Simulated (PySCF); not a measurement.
# Telling isomers of C6H9NSi apart by NMR

- σ from GIAO-PBE0/pcSseg-1
- GFN2-xTB structure
- code: PySCF
- one computed conformer, relativity neglected, averaged over atoms made equivalent by symmetry, fast rotation or ring inversion, in vacuum

Scale: $^{1}$H and $^{13}$C against TMS (reference shieldings calculated alike). Where no couplings were computed, multiplicities follow the n + 1 count of equivalent neighbours, and m marks all less simple cases (inequivalent or close neighbours, rings, F or P nearby). Shifts are as computed. Against solution values, carbons near 30 ppm lie about +3 ppm off and those near 130 ppm about +5 ppm. Of 1211 compounds with measured shifts, 218 miss one by over three times the rms of a fit or turn the order of signals round; such compounds aren't used in these exercises. OH and NH positions are gas-phase values without hydrogen bonding to other molecules.

(1) Tabulate the signals of `C=C/C=C(\C)[SiH2]C#N`, `C=C[SiH2]CC(=C)C#N`, `[SiH3]Nc1ccccc1`, `C1=C[SiH2]N(C2=CC2)C1` and their relative energies.

(2) What is the quickest way to tell C=C/C=C(\C)[SiH2]C#N from [SiH3]Nc1ccccc1?

(3) What is the quickest way to tell C=C/C=C(\C)[SiH2]C#N from C1=C[SiH2]N(C2=CC2)C1?

(4) What is the quickest way to tell [SiH3]Nc1ccccc1 from C1=C[SiH2]N(C2=CC2)C1?

Results:

(1) 
```json
{"SMILES": "C=C/C=C(\\C)[SiH2]C#N", "carbon types": "2×C 2×CH 1×CH2 1×CH3", "δC": "151.7, 138.5, 136.8, 130.7, 123.6, 18.7", "δH": "7.15 (m, 1H), 6.64 (d, 1H), 5.78 (m, 1H), 5.73 (m, 1H), 4.60 (s, 2H), 2.25 (s, 3H)", "E rel. (kcal/mol)": "41.6"}
{"SMILES": "C=C[SiH2]CC(=C)C#N", "carbon types": "2×C 1×CH 3×CH2", "δC": "144.5, 138.6, 135.9, 128.0, 124.0, 26.1", "δH": "6.53 (m, 1H), 6.48 (m, 1H), 6.31 (m, 1H), 6.08 (br s, 1H), 5.89 (br s, 1H), 4.50 (m, 2H), 1.99 (t, 2H)", "E rel. (kcal/mol)": "51.0"}
{"SMILES": "[SiH3]Nc1ccccc1", "carbon types": "1×C 5×CH", "δC": "152.1, 135.1, 122.6, 118.1", "δH": "7.49 (m, 2H), 6.99 (t, 1H), 6.77 (d, 2H), 4.81 (s, 3H), 3.12 (br s, 1H)", "E rel. (kcal/mol)": "0.0"}
{"SMILES": "C1=C[SiH2]N(C2=CC2)C1", "carbon types": "1×C 3×CH 2×CH2", "δC": "157.1, 129.5, 128.9, 67.9, 63.8, 12.0", "δH": "7.17 (m, 1H), 6.12 (m, 1H), 5.48 (m, 2H), 5.13 (t, 1H), 4.59 (m, 2H), 1.55 (m, 2H)", "E rel. (kcal/mol)": "68.5"}
```

Energies are electronic energies at PBE0/pcSseg-1 on these geometries, without zero-point or thermal terms, each for the one conformer computed, which needn't be the lowest.

(2) Count the carbon signals: 6 against 4. The first has a terminal =CH2 carbon at 130.7 ppm, the second an aromatic CH at 118.1 ppm. Their most deshielded carbons lie at 151.7 and 152.1 ppm.

(3) Both give the same number of carbon signals, but DEPT or the intensities differ. The first has a terminal =CH2 carbon at 130.7 ppm, the second a β carbon of an enol-ether or enamine type C=C (CH) at 67.9 ppm. Their most deshielded carbons lie at 151.7 and 157.1 ppm.

(4) Count the carbon signals: 4 against 6. The first has an aromatic carbon bearing nitrogen (C) at 152.1 ppm, the second an allylic sp3 CH2 bonded to N at 63.8 ppm. Their most deshielded carbons lie at 152.1 and 157.1 ppm.

Timing: 4 timed runs behind this (PBE0/pcSseg-1 NMR shielding; inputs of 17 atoms) needed 14 to 47 s of wall time each, on one thread of Arm Neoverse V1 or Arm Neoverse V2 (where recorded). Some hosts were shared with other jobs.
